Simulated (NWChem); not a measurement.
BPH6; SMILES of its parts B.P

```xyz
8

B      0.0000     0.0000    -1.3637
H      0.7627     0.9071    -1.6541
H      0.4043    -1.1141    -1.6541
H     -1.1670     0.2069    -1.6541
P      0.0000     0.0000     0.5579
H      1.2305    -0.2182     1.2255
H     -0.8042    -0.9566     1.2255
H     -0.4263     1.1748     1.2255
```
Atoms are numbered in this order, from 1.

Program: NWChem. Geometry optimised at PBE0/def2-SVP; all other runs use it. Pople sets run with spherical d functions. Vzz has the sign of the potential's second derivative.

```
quantity                                                              level   value
----------------------------------------------------  ---------------------  ------
isotropic polarisability (bohr³) at 589 nm                     PBE0/6-31+G*    44.5
charge (e), Mulliken P5                                      B3LYP/def2-SVP    0.36
first state with f > 0.002 (eV), P K edge, unshifted     PBE0/6-311G**, TDA  2100.2
Vzz B1 (a.u.)                                         Hartree-Fock/def2-SVP   0.199
highest occupied level (eV)                                      PBE/6-31G*   -7.03
dipole (D)                                                    PBE0/def2-SVP    4.32
highest harmonic frequency (cm⁻¹)                             PBE0/def2-SVP    2559
```
